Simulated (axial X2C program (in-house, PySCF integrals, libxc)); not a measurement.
## A run on CuAt without results

A two-component calculation with an in-house all-electron X2C program for linear molecules (integrals from PySCF).

Input and command:
```json
{"zs": [85, 29], "q": 0, "bas": ["dyall-acv3z", "dyall-acv3z"], "r0": 2.59, "eom": "ee", "thr": -1.0, "nmax": 88}
```
```bash
python soeom.py task.json out
```

Keys: zs atomic numbers; q charge; bas basis sets; r0 starting distance in Å; eom kind of EOM run; thr threshold in hartree for freezing inner shells (an s shell follows its p shell); nmax most natural virtual spinors.

Outcome:

It hit its time limit.
